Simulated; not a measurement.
Species: Rg I. Configuration: [Rn] 5f14 6d10 7s1 (a chosen configuration; the ground configuration is not known).

Calculated with a radial shooting solver on a logarithmic mesh with Libxc functionals: scalar-relativistic Kohn-Sham, BLYP, spin-polarised, spherical densities, finite nucleus; open shells are filled with parallel spins first (spin-orbit coupling, left out, can overturn this in heavy ions); Fermi nuclear charge, rms radius 6.05 fm (estimated from 0.836 A^(1/3) + 0.57 fm).

Energy parts (eV):
| part | energy |
|---|---|
| total | -1245812.97 |
| kinetic | 1635646.57 |
| electron-nucleus | -3308657.19 |
| Hartree | 445497.01 |
| exchange-correlation | -18299.36 |

Orbitals (lengths in bohr, moments of r in powers of bohr; <r^-3> diverges for s and p1/2; r(max) is where P^2 peaks):
| orbital | occ. | eigenvalue (eV) | <r^-3> | r(max) | <r> |
|---|---|---|---|---|---|
| 1s up | 1 | -187493.3 | - | 0.005403 | 0.009982 |
| 1s down | 1 | -187493.3 | - | 0.005403 | 0.009982 |
| 2s up | 1 | -37990.11 | - | 0.03492 | 0.04190 |
| 2s down | 1 | -37990.10 | - | 0.03492 | 0.04190 |
| 2p up | 3 | -28735.25 | 111200 | 0.03224 | 0.04205 |
| 2p down | 3 | -28735.25 | 111200 | 0.03224 | 0.04205 |
| 3s up | 1 | -10148.34 | - | 0.1010 | 0.1093 |
| 3s down | 1 | -10148.33 | - | 0.1010 | 0.1093 |
| 3p up | 3 | -7675.916 | 29140 | 0.1092 | 0.1187 |
| 3p down | 3 | -7675.909 | 29140 | 0.1092 | 0.1187 |
| 3d up | 5 | -6143.620 | 2592 | 0.09049 | 0.1095 |
| 3d down | 5 | -6143.614 | 2592 | 0.09049 | 0.1095 |
| 4s up | 1 | -2875.890 | - | 0.2238 | 0.2332 |
| 4s down | 1 | -2875.880 | - | 0.2238 | 0.2332 |
| 4p up | 3 | -2075.630 | 8422 | 0.2499 | 0.2612 |
| 4p down | 3 | -2075.618 | 8422 | 0.2499 | 0.2612 |
| 4d up | 5 | -1492.545 | 705.6 | 0.2526 | 0.2698 |
| 4d down | 5 | -1492.532 | 705.6 | 0.2526 | 0.2698 |
| 4f up | 7 | -946.9349 | 165.5 | 0.2131 | 0.2564 |
| 4f down | 7 | -946.9229 | 165.5 | 0.2131 | 0.2564 |
| 5s up | 1 | -732.7409 | - | 0.4467 | 0.4613 |
| 5s down | 1 | -732.7263 | - | 0.4467 | 0.4613 |
| 5p up | 3 | -467.2280 | 2387 | 0.5108 | 0.5331 |
| 5p down | 3 | -467.2105 | 2387 | 0.5108 | 0.5331 |
| 5d up | 5 | -256.1201 | 175.7 | 0.5624 | 0.6027 |
| 5d down | 5 | -256.0947 | 175.7 | 0.5624 | 0.6027 |
| 5f up | 7 | -62.9344 | 29.28 | 0.6257 | 0.7301 |
| 5f down | 7 | -62.9025 | 29.29 | 0.6257 | 0.7300 |
| 6s up | 1 | -125.7745 | - | 0.8907 | 0.9507 |
| 6s down | 1 | -125.7411 | - | 0.8908 | 0.9506 |
| 6p up | 3 | -56.0336 | 457.2 | 1.084 | 1.199 |
| 6p down | 3 | -55.9561 | 458.3 | 1.084 | 1.197 |
| 6d up | 5 | -6.3925 | 16.57 | 1.448 | 1.871 |
| 6d down | 5 | -6.0610 | 16.85 | 1.442 | 1.863 |
| 7s up | 1 | -8.4900 | - | 2.160 | 2.580 |
| 7s down | 0 | -7.9869 | - | 2.156 | 2.598 |

The highest occupied level is 6d down at -6.061 eV. The configuration is held as typed, so some empty levels lie below it. Summed over all electrons, <r^2> = 78.71 bohr^2, which gives a Langevin (diamagnetic) susceptibility term of -62.3 x 10^-6 cm^3/mol.

Run time: the calculation behind this took 0.38 s of wall time on one thread (processor not recorded).
